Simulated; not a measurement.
The same path of C₂H₁₀AlNOSi (16 atoms, charge 0, multiplicity 1) was run 3 times with different band settings. The coordinate that changes most is the dihedral C1–N2–Si3–Al4.

All numbers below come from an electronic-structure code, RKS BLYP-D4/STO-3G.

Relaxed end points:

```xyz
16
Properties=species:S:1:pos:R:3
C 0.738 0.809 1.851
N 1.297 0.306 0.515
Si 0.079 -0.755 -0.321
Al 0.977 -1.621 -2.276
C -1.393 0.448 -0.599
O -1.917 0.877 0.746
H 1.345 1.669 2.216
H 0.723 0.034 2.658
H -0.322 1.132 1.658
H 2.160 -0.278 0.762
H -0.460 -1.792 0.578
H 2.352 -2.257 -2.267
H 0.192 -1.575 -3.572
H -1.047 1.335 -1.189
H -2.210 -0.032 -1.202
H -2.536 1.677 0.485
```

```xyz
16
Properties=species:S:1:pos:R:3
C 1.807 0.321 1.614
N 0.607 0.910 0.872
Si -0.391 -0.395 0.062
Al 0.767 -1.822 -1.373
C -1.783 0.561 -0.852
O -2.713 1.150 0.162
H 2.392 1.144 2.083
H 2.521 -0.280 0.988
H 1.435 -0.342 2.426
H 1.047 1.508 0.098
H -1.017 -1.102 1.178
H 1.278 -3.169 -0.901
H 1.070 -1.392 -2.795
H -1.329 1.355 -1.505
H -2.328 -0.129 -1.554
H -3.386 1.659 -0.458
```

Common settings: optimiser quadratic models (default); start path IDPP; force threshold 0.05 eV/Å; end points relaxed.

| run | movable images | climbing image | spring | iteration limit |
| --- | --- | --- | --- | --- |
| 1 | 5 | yes | 5.0 eV/Å² | 47 |
| 2 | 4 | no | 5.0 eV/Å² | 60 |
| 3 | 5 | yes | 0.1 eV/Å² | 60 |

Problem. What does each run give, and how far can it be trusted?

Solution. Run 1: converged after 7 iterations, highest image 0.237 eV above the first end. A vibrational analysis at the climbing image gives 2 clearly imaginary modes (69i, 48i cm⁻¹): a point of higher order, so a lower path passes nearby.
Run 2: converged after 6 iterations, highest image 0.237 eV above the first end. No image climbed, so the highest image needn't sit at the top of the path.
Run 3: converged after 7 iterations, highest image 0.237 eV above the first end. Another band between the same ends (5 images) ends at a top of the same energy, where a vibrational analysis finds 2 clearly imaginary modes.
Limits of this set-up: minimal basis.

Wall-clock times: BLYP-D4/STO-3G relaxation (2 runs, 16 atoms), 93 s to 2.1 min each; BLYP-D4/STO-3G path search (3 runs, 16 atoms), 2.1 to 2.7 min each; BLYP-D4/STO-3G vibrational analysis, 4.6 min. They ran on one thread of Arm Neoverse V1. Launch command: `dft run input.yaml --threads 1 --pin off --max-ram 2048MiB --backend cpu --events-out ev --progress --plain --runs-dir out`. The times give a sense of scale, and aren't a controlled comparison. The hosts were shared with other jobs. The program was a development build.
